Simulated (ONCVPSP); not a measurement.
## What one change does to a pseudopotential (Rn, ONCV)

```json
{
  "Element": "Rn (Z = 86)",
  "Generator": "ONCVPSP 4.0.1",
  "Type": "optimised norm-conserving Vanderbilt (ONCV)",
  "Functional": "BLYP",
  "Relativity": "scalar-relativistic",
  "Frozen core": "[Kr] 4d10 4f14",
  "Valence charge": "26",
  "Reference configuration": "5s2 5p6 5d10 6s2 6p6",
  "Partial waves": "5s+6s: rc 1.40 bohr, ncon 3, nbas 6, qcut 11.1 1/bohr, 2 projectors; 5p+6p: rc 1.40 bohr, ncon 4, nbas 9, qcut 11.7 1/bohr, 2 projectors; 5d: rc 1.60 bohr, ncon 4, nbas 9, qcut 8.1 1/bohr, 1 projector",
  "Local potential": "polynomial inside 1.20 bohr (lpopt 5, dvloc0 2 Ha)",
  "Core correction": "Teter function, fcfact 1.5, rcfact 1.6"
}
```

Change: functional LDA (Perdew-Zunger); d: rc 1.4, qcut 9.3.

Cutoffs: the cutoffs (Ha) at which the residual kinetic energy of the hardest occupied pseudo-wave falls to 1 and 0.1 mHa per electron; they do not see the model core or the augmentation charge, which bear on the density cutoff. Errors are all-electron minus pseudo energies relative to the spin-unpolarised reference configuration.

Task: How do hardness, ghosts and transferability respond?

Result: The potential gets neither clearly harder nor softer (41 Ha and 50 Ha → 41 Ha and 50 Ha); the errors of the 4 common tests hardly move; the range in which the s phases agree widens (upper end 2.5 → 3.6); neither file shows a bound ghost.

```csv
quantity,base,changed
"cutoff, loose",41 Ha,41 Ha
"cutoff, tight",50 Ha,50 Ha
loose cutoff by channel,"s 39 Ha, p 41 Ha, d 28 Ha","s 39 Ha, p 41 Ha, d 32 Ha"
bound ghosts,none,none
GHOST(+) flags under 300 eV,s at 97.5 eV,s at 122.1 eV
"error for 5s2 5p6 5d10 6s2 6p5, meV [ΔE 11.57 → 11.95 eV]",-6.0,-5.9
"error for 5s2 5p6 5d10 6s2 6p4, meV [ΔE 31.79 → 32.56 eV]",-17,-16
"error for 5s2 5p6 5d10 6s2 6p3, meV [ΔE 61.36 → 62.56 eV]",-33,-32
"error for 5s2 5p6 5d10 6s2 6p2, meV [ΔE 100.87 → 102.51 eV]",-56,-55
s: phases at 1.42 bohr within 0.05 rad from the reference energy up to (Ha; the scan ends near 5),2.5,3.6
p: phases at 1.42 bohr within 0.05 rad from the reference energy up to (Ha; the scan ends near 5),to the end of the scan,to the end of the scan
"rms error of d²Exc/dni dnj with the model core, mHa",0.97,1.71
```

Time and hardware: of two timed runs behind this, the shorter took 4.9 s of wall time and the longer 5.9 s, on one thread (processor not recorded).
